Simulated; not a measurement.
Values are calculated unless marked as measured or tabulated.
Removal energies from the copernicium ion Cn11+, [Rn] 5f14 6d(3/2: 1, 5/2: 0), by Delta-SCF beside the eigenvalue of the level emptied. Level of theory: Dirac Kohn-Sham, relativistic LDA (MacDonald-Vosko exchange, VWN5 correlation), spin-unpolarised, spherical densities, finite nucleus; Fermi nuclear charge, rms radius of each element as measured or else 0.836 A^(1/3) + 0.57 fm (a radial shooting solver on a logarithmic mesh with Libxc functionals). Sub-shells are occupied by j as written (lower j first in brackets).

removed from                              final configuration  Delta-SCF (eV)  -eigenvalue (eV)
6d3/2                                               [Rn] 5f14          170.75            162.13
6p3/2         [Hg] 5f14 6p(1/2: 2, 3/2: 3) 6d(3/2: 1, 5/2: 0)          222.54            212.80
5f7/2              [Rn] 5f(5/2: 6, 7/2: 7) 6d(3/2: 1, 5/2: 0)          252.66            238.83
5f5/2              [Rn] 5f(5/2: 5, 7/2: 8) 6d(3/2: 1, 5/2: 0)          259.36            245.34

Time and hardware: 5 timed runs behind this took 0.27 to 0.3 s of wall time each (median 0.29 s), on one thread (processor not recorded).
